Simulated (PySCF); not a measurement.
Predicted microwave data (PBE0-D3(BJ)/def2-SVP geometry optimisation, gas phase (PySCF)) for one isomer of C7H5 (doublet):

- Rotational constants: A = 6122, B = 3163, C = 2115 MHz
- Dipole components: |μa| = 0.13 D, |μb| = 1.20 D, |μc| = 0.00 D
- Inertial defect: -3.40 u·Å²
- κ: -0.48

Question: Which candidate fits, each taken in the one conformer that was computed?
A. `[CH]1c2ccccc21` [radical]
B. `c12Cc1ccc[c]2` [radical]
C. `[c]1ccc2c(c1)C2` [radical]

Answer: B. It is [c]1cccc2c1C2, an asymmetric top, point group Cs. The candidates at the same level (rigid rotor, commonest isotopes):

```tsv
SMILES	A (MHz)	B (MHz)	C (MHz)	μa (D)	μb (D)	μc (D)	Δ (u·Å²)	point group	rotor
[c]1cccc2c1C2	6122	3163	2115	0.13	1.20	0.00	-3.40	Cs	asymmetric top
[CH]1c2ccccc21	5512	3470	2130	0.13	0.00	0.00	0.00	C2v	asymmetric top
[c]1ccc2c(c1)C2	5602	3358	2129	0.59	0.43	0.00	-3.39	Cs	asymmetric top
```

`[CH]1c2ccccc21` has A 10 % too low; `[c]1ccc2c(c1)C2` has A 8 % too low. In the right answer the mirror of this Cs structure is the ab plane, so μc vanishes by symmetry. No structure here is proved a minimum.

Timing: 3 timed runs behind this (PBE0-D3(BJ)/def2-SVP geometry optimisation; inputs of 12 atoms) took 45 to 52 s of wall time each, on one thread (processor not recorded).
